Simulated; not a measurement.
`Cl[SiH2]I` + `C=[CH][Al]([OH])[OH]` → `C=C[SiH2]I` + `[OH][Al]([OH])[Cl]`  (redistribution)

Isolated molecules relaxed with PBE0-D4/def2-TZVP; ΔE leaves out vibrations. CCSD(T)/CBS adds triple-zeta CCSD(T) − MP2 to the extrapolated MP2 energy (def2 sets, frozen cores). This one scheme is used for every species. Functionals use def2-TZVPP. B3LYP here is the variant with VWN-RPA as its local correlation; programs differ in this. def2 core potentials past Kr. For I outer-core shells are correlated without core-valence functions, which leaves a few kJ/mol of doubt a bond. One conformer a species, not always the lowest.

Problem. Is it downhill or uphill in electronic energy at CCSD(T)/CBS, and by how much? (Best estimate.)

Solution. The program gave: Downhill: ΔE = -66.9 kJ/mol.

Problem. What do these levels give: ωB97M-V, B2PLYP, PBE, r2SCAN, B3LYP, MP2/def2-TZVPP, CCSD(T)/def2-TZVPP, HF/def2-QZVPP, MP2/def2-QZVPP, SCS-MP2/def2-QZVPP, HF/CBS(def2), CCSD/CBS(def2)? (An estimate is asked.)

Solution. The program gave: ωB97M-V -64.6, B2PLYP -66.3, PBE -61.5, r2SCAN -67.8, B3LYP -63.9, MP2/def2-TZVPP -69.9, CCSD(T)/def2-TZVPP -68.6, HF/def2-QZVPP -72.8, MP2/def2-QZVPP -68.7, SCS-MP2/def2-QZVPP -68.2, HF/CBS(def2) -72.7, CCSD/CBS(def2) -67.6 kJ/mol.

Largest T1 diagnostic among the species: 0.013.

From PBE to PBE0 (25 % exact exchange), in def2-TZVPP and without D4, ΔE moves by −3.9 kJ/mol. In def2-TZVPP, CCSD(T) changes the Hartree–Fock value by +4.8 kJ/mol (the triples alone add +0.7 kJ/mol) and MP2 changes it by +3.5 kJ/mol.

Wall times of runs on species here (5 to 10 atoms): PBE0-D4/def2-TZVPP single point (4 runs), 1.4 to 2.7 s each; PBE0-D4/def2-TZVP vibrational analysis (3 runs), 22 s to 1.8 min each. They ran on 2 to 4 threads of Arm Neoverse V1 (where recorded). Some hosts were shared, so the times are rough. The program was a development build.
